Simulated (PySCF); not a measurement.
A species of formula C6H9FOSi has this rotational fingerprint, computed with PBE0/pcSseg-1 in PySCF (dipole) on a GFN2-xTB geometry, gas phase:

* Rotational constants: A = 2277, B = 877.5, C = 701.9 MHz
* Dipole components: |μa| = 1.00 D, |μb| = 0.47 D, |μc| = 0.23 D
* Inertial defect: -77.86 u·Å²
* κ: -0.78

**Question.** Which candidate fits, each taken in the one conformer that was computed?
A. `[CH2:1]=[CH:2][C:3]1=[C:4]([F:5])[Si@H:6]([O:7][CH3:8])[CH2:9]1` with C1–C2–C3–C4 180°, C4–Si6–O7–C8 90°
B. `[CH3:1][CH2:2][O:3][Si@H:4]1[CH:5]=[CH:6][CH:7]=[C:8]1[F:9]` with C1–C2–O3–Si4 -176°, C2–O3–Si4–C5 -173°
C. `[CH2:1]=[CH:2][C@@H:3]1[C:4](=[CH2:5])[C@@H:6]1[O:7][SiH2:8][F:9]` with C1–C2–C3–C4 -156°, C4–C6–O7–Si8 -36°, C6–O7–Si8–F9 163°

**Answer.** B. It is CCO[Si@H]1C=CC=C1F, an asymmetric top, point group C1. The candidates at the same level (rigid rotor, commonest isotopes):

```
                        SMILES  A (MHz)  B (MHz)  C (MHz)  μa (D)  μb (D)  μc (D)  Δ (u·Å²)  point group           rotor
        C=CC1=C(F)[Si@H](OC)C1     2590    795.2    662.6    1.45    0.91    0.25    -67.95           C1  asymmetric top
C=C[C@@H]1C(=C)[C@@H]1O[SiH2]F     1907    916.4    718.9    2.74    0.02    0.71   -113.54           C1  asymmetric top
            CCO[Si@H]1C=CC=C1F     2277    877.5    701.9    1.00    0.47    0.23    -77.86           C1  asymmetric top
```

`C=C[C@@H]1C(=C)[C@@H]1O[SiH2]F` has A 16 % too low; `C=CC1=C(F)[Si@H](OC)C1` has A 14 % too high. No structure here is proved a minimum.

Cost: 3 timed runs behind this (PBE0/pcSseg-1 NMR shielding; inputs of 18 atoms) took 64 s to 2.2 min of wall time each, on one thread of Arm Neoverse N1 or Intel Xeon at 2.5 GHz. The hosts were shared with other jobs, which can slow a run.
